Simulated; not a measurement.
Charge is removed step by step from the 6s1/2 level of neutral copernicium, starting from [Rn] 5f14 6d10 7s2. Calculated with a radial shooting solver on a logarithmic mesh with Libxc functionals: Dirac Kohn-Sham, PBE, spin-unpolarised, spherical densities, finite nucleus; Fermi nuclear charge, rms radius 6.07 fm (estimated from 0.836 A^(1/3) + 0.57 fm).

[
 {"removed (e)": "0", "E - E(0) (eV)": "0.000", "eigenvalue (eV)": "-134.41", "E minus straight line (eV)": "0.000"},
 {"removed (e)": "0.25", "E - E(0) (eV)": "34.034", "eigenvalue (eV)": "-137.89", "E minus straight line (eV)": "-1.361"},
 {"removed (e)": "0.5", "E - E(0) (eV)": "68.957", "eigenvalue (eV)": "-141.51", "E minus straight line (eV)": "-1.835"},
 {"removed (e)": "0.75", "E - E(0) (eV)": "104.80", "eigenvalue (eV)": "-145.24", "E minus straight line (eV)": "-1.390"},
 {"removed (e)": "1", "E - E(0) (eV)": "141.58", "eigenvalue (eV)": "-149.07", "E minus straight line (eV)": "0.000"}
]

Removing the whole electron costs 141.58 eV by Delta-SCF, against 134.41 eV from minus the eigenvalue at the starting occupation. Slater's transition state (half an electron removed) gives 141.51 eV. Integrating minus the eigenvalue over the occupation (Janak's theorem) gives 141.58 eV. The mean slope of the eigenvalue, de/dn, is 14.7 eV per electron.

Time and hardware: 5 timed runs behind this took 0.3 to 0.48 s of wall time each (median 0.36 s), on one thread of Intel Xeon Platinum 8259CL. The hosts were shared with other jobs, which can slow a run.
